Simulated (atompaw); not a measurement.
**Scattering properties, PAW (atompaw) potential for mendelevium**

| Item | Value |
| --- | --- |
| Element | mendelevium (Md) |
| Generator | atompaw 4.2.0.5 |
| Type | PAW |
| Functional | PBE |
| Relativity | scalar-relativistic |
| Frozen core | [Xe] 4f14 5d10 |
| Valence charge | 23 |
| Reference configuration | 5f13 6s2 6p6 6d0 7s1.75 7p0.25 |
| Partial waves | 6s (bound); 7s (bound); 6p (bound); 7p (bound); 6d (bound, empty); 6d channel at 0.7 Ry; 5f (bound); 5f channel at 0.65 Ry |
| Local potential | bessel scheme, radius 2.90 bohr |
| Core correction | smooth core density matched at 1.55 bohr |
| Augmentation charge | sinc compensation charge, radius 2.70 bohr; PAW radius 3.00 bohr; waves and projectors: bloechl |

The phase is arctan(r·u′/u) with u = r·R(r), unwrapped; energies in Ry, scanned from -7 to 5 Ry. A pole is an energy at which the radial function vanishes at the test radius. The pseudo phase is shifted by a multiple of π to meet the all-electron one at the reference energy, and phase errors are pseudo minus all-electron; the curves can meet again beyond the range given. Levels narrower than the energy grid can be missing from the lists of poles.

Task: For each channel, where are the poles, and over which energies does the pseudopotential scatter like the atom?

Result:

```json
{"channel": "s", "radius (bohr)": "3.01", "reference energy (Ry)": "-0.33", "poles, all-electron": "-4.57, 1.74", "poles, pseudo": "-4.57, 1.73", "unbroken range about the reference energy with phases within 0.05 rad": "below 4.2", "phase error 1 Ry above the reference energy (rad)": "-0.000"}
{"channel": "p", "radius (bohr)": "3.01", "reference energy (Ry)": "-0.08", "poles, all-electron": "-1.77, 3.63", "poles, pseudo": "-1.77, 3.65", "unbroken range about the reference energy with phases within 0.05 rad": "the whole range", "phase error 1 Ry above the reference energy (rad)": "+0.002"}
{"channel": "d", "radius (bohr)": "3.01", "reference energy (Ry)": "-0.05", "poles, all-electron": "0.86", "poles, pseudo": "0.86, 2.38", "unbroken range about the reference energy with phases within 0.05 rad": "below 1.8", "phase error 1 Ry above the reference energy (rad)": "-0.000"}
{"channel": "f", "radius (bohr)": "3.01", "reference energy (Ry)": "-0.44", "poles, all-electron": "-0.40, 3.76", "poles, pseudo": "-0.40, 4.19", "unbroken range about the reference energy with phases within 0.05 rad": "below 1.8", "phase error 1 Ry above the reference energy (rad)": "+0.000"}
```

Phases in the s channel:

| E (Ry) | all-electron | pseudo |
| --- | --- | --- |
| -7.00 | 1.436 | 1.436 |
| -6.76 | 1.433 | 1.433 |
| -6.52 | 1.430 | 1.430 |
| -6.28 | 1.427 | 1.427 |
| -6.04 | 1.423 | 1.423 |
| -5.80 | 1.419 | 1.419 |
| -5.56 | 1.414 | 1.414 |
| -5.32 | 1.409 | 1.409 |
| -5.08 | 1.401 | 1.401 |
| -4.84 | 1.387 | 1.387 |
| -4.60 | -1.345 | -1.345 |
| -4.36 | -1.728 | -1.728 |
| -4.12 | -1.743 | -1.743 |
| -3.88 | -1.753 | -1.753 |
| -3.64 | -1.763 | -1.763 |
| -3.40 | -1.772 | -1.772 |
| -3.16 | -1.783 | -1.783 |
| -2.92 | -1.795 | -1.795 |
| -2.68 | -1.809 | -1.809 |
| -2.44 | -1.826 | -1.826 |
| -2.20 | -1.846 | -1.846 |
| -1.96 | -1.871 | -1.871 |
| -1.72 | -1.903 | -1.903 |
| -1.48 | -1.946 | -1.946 |
| -1.24 | -2.007 | -2.007 |
| -1.00 | -2.099 | -2.099 |
| -0.76 | -2.255 | -2.255 |
| -0.52 | -2.551 | -2.551 |
| -0.28 | -3.119 | -3.119 |
| -0.04 | -3.786 | -3.786 |
| 0.20 | -4.184 | -4.184 |
| 0.44 | -4.386 | -4.386 |
| 0.68 | -4.502 | -4.502 |
| 0.92 | -4.576 | -4.577 |
| 1.16 | -4.629 | -4.629 |
| 1.40 | -4.669 | -4.669 |
| 1.64 | -4.701 | -4.702 |
| 1.88 | -4.729 | -4.730 |
| 2.12 | -4.753 | -4.755 |
| 2.36 | -4.777 | -4.779 |
| 2.60 | -4.800 | -4.803 |
| 2.84 | -4.823 | -4.827 |
| 3.08 | -4.849 | -4.855 |
| 3.32 | -4.878 | -4.887 |
| 3.56 | -4.913 | -4.926 |
| 3.80 | -4.957 | -4.977 |
| 4.04 | -5.017 | -5.051 |
| 4.28 | -5.104 | -5.168 |
| 4.52 | -5.246 | -5.382 |
| 4.76 | -5.510 | -5.832 |
| 5.00 | -6.031 | -6.587 |

Cost: the atompaw run behind this needed 35 s (wall time) on one thread (processor not recorded).
